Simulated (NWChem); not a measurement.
|  | SMILES | formula | geometry optimised at |
|---|---|---|---|
| A | [BeH2] | BeH2 | B3LYP/6-31G* (spherical d) |
| B | [SeH2] | H2Se | B3LYP/6-31G* (spherical d) |
| C | [NH2][Ge][SiH3] | GeSiNH5, singlet | PBE0/def2-SVP |
| D | [HfH4] | HfH4 | PBE0/def2-SVP |

### Question
Rank by vertical ionisation energy (ΔSCF), lowest first, as NWChem gives it at PBE/def2-SVP; def2 core potentials past Kr. Flexible species stand in one conformer each, which need not be the lowest.

### Answer
C (8.09 eV), B (9.70 eV), D (10.21 eV), A (11.64 eV)
